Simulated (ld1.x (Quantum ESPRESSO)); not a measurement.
## Pseudopotential generation for Am: RRKJ, PBE, fully relativistic.

- Element: americium (Am)
- Generator: ld1.x (Quantum ESPRESSO) 7.5
- Type: norm-conserving RRKJ (Kleinman–Bylander form)
- Functional: PBE
- Relativity: fully relativistic
- Frozen core: [Xe] 4f14 5d10 6s2
- Valence charge: 15
- Reference configuration: 5f6.5 6p6 6d0.5 7s2 7p0
- Partial waves: 7s (bound): rc 3.55 bohr; 6p (bound): rc 1.80 bohr; 6d (bound): rc 3.50 bohr; 5f (bound): rc 1.20 bohr
- Local potential: all-electron potential smoothed inside 1.85 bohr (lloc = -2)
- Core correction: none

Open shells are filled in proportion to 2j + 1 (rel_dist='average').

Is a potential produced?

No. ld1.x (Quantum ESPRESSO) 7.5 stopped with "compute_chi: n is too large": the Bessel-function wave could not be built (negative determinant in compute_phi), and the routine for χ then failed on it.

Time and hardware: the run behind this lasted 0.4 s of wall time on one thread (processor not recorded).
